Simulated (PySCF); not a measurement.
Ligands exchanged one at a time, Si CH3-C2H5. Isolated molecules, 0 K electronic values unless said otherwise. One relaxed conformer stands for each flexible species; it need not be the lowest. Strings in code marks are SMILES.

Calculation: PBE-D3(BJ)/def2-TZVP // B3LYP-D3(BJ)/def2-SVP (PySCF). Excitations are Tamm–Dancoff values on a coarser integration grid. The basis has no diffuse functions, so Rydberg states are missing or too high.

| species | HOMO–LUMO gap (eV) | S1 excitation (TDA) (eV) | S1 oscillator strength | T1 excitation (TDA) (eV) |
|---|---|---|---|---|
| 0 of 4 CH3 replaced by C2H5 (`[Si](C)(C)(C)C`) | [?] | 7.14 | [?] | – |
| 1 of 4 CH3 replaced by C2H5 (`CC[Si](C)(C)C` (C–C–Si–C torsion 60°)) | 6.62 | 6.66 | [?] | 6.55 |
| 2 of 4 CH3 replaced by C2H5 (`CC[Si](C)(C)CC` (C–C–Si–C torsion 63°, C–Si–C–C torsion -57°)) | 6.47 | 6.50 | 0.009 | 6.40 |
| 4 of 4 CH3 replaced by C2H5 (`CC[Si](CC)(CC)CC`) | 6.35 | 6.38 | 0.007 | 6.29 |

### Question
What belongs in the gaps?

### Answer

- 0 of 4 CH3 replaced by C2H5 (`[Si](C)(C)(C)C`), HOMO–LUMO gap (eV): 7.09
- 0 of 4 CH3 replaced by C2H5 (`[Si](C)(C)(C)C`), S1 oscillator strength: 0.042
- 1 of 4 CH3 replaced by C2H5 (`CC[Si](C)(C)C` (C–C–Si–C torsion 60°)), S1 oscillator strength: 0.010
